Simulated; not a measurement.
`F[SiH2]O[SiH3]` + `C=N` → `C=N[SiH2]F` + silanol at 500 K and 1 bar (ligand exchange at the Si–O bond).

Gas-phase electronic energies from the program, PBE0-D4/def2-TZVP geometries. CBS: MP2 limit from def2 TZ/QZ plus the TZ coupled-cluster correction, frozen cores. This one scheme is used for every species. Each species was taken in one conformer, which may not be the lowest.

```tsv
species	CCSD(T)/CBS energy (Eh)	H − E (kJ/mol)	S (J/(mol·K))
`F[SiH2]O[SiH3]`	-756.28164	174.7	408.2
`C=N`	-94.52360	124.2	249.5
`C=N[SiH2]F`	-484.08456	168.9	351.4
`O[SiH3]`	-366.69042	127.4	292.9
```

H − E and S are ideal-gas, rigid-rotor, harmonic terms from PBE0-D4/def2-TZVP, for one conformer and one mirror image of each species. 1 Eh = 2625.50 kJ/mol, R = 8.31446 J/(mol·K).

Q: By hand: ΔE, ΔH, ΔS and ΔG.

A: ΔE = (-484.08456) + (-366.69042) − (-756.28164) − (-94.52360) = 0.03026 Eh = 79.4 kJ/mol. Δ(H − E) = 168.9 + 127.4 − 174.7 − 124.2 = -2.6, so ΔH = 76.8 kJ/mol. ΔS = 351.4 + 292.9 − 408.2 − 249.5 = -13.4 J/(mol·K). ΔG = 76.8 − 500 × (-13.4)/1000 = 83.5 kJ/mol.

Q: By hand: the equilibrium constant, and the temperature at which ΔG would vanish if ΔH and ΔS stayed fixed.

A: log₁₀ K = −ΔG/(RT ln 10) = -8.7. ΔH and −TΔS have one sign here, so there is no such temperature.

The number of gas molecules stays the same, so ΔS is small and ΔH decides. A doubt of 5 kJ/mol in ΔE shifts log₁₀ K by 0.5 here. Other conformers and mirror images would add mixing entropy, several J/(mol·K) or more a flexible species. Modes under 60 cm⁻¹, often nearly free rotors, make the harmonic entropy too high. These are equilibria of isolated gas molecules and say nothing of rates. Largest T1 diagnostic: 0.013 (customary marks: 0.02 for closed shells, 0.045 for open ones).

Wall-clock times of runs on species here (5 to 9 atoms): PBE0-D4/def2-TZVP relaxation (4 runs), 6 to 56 s each; PBE0-D4/def2-TZVP vibrational analysis (4 runs), 11 s to 2.1 min each. They ran on 2 threads of Arm Neoverse V2 (where recorded). Some hosts were shared, and the program was a development build.
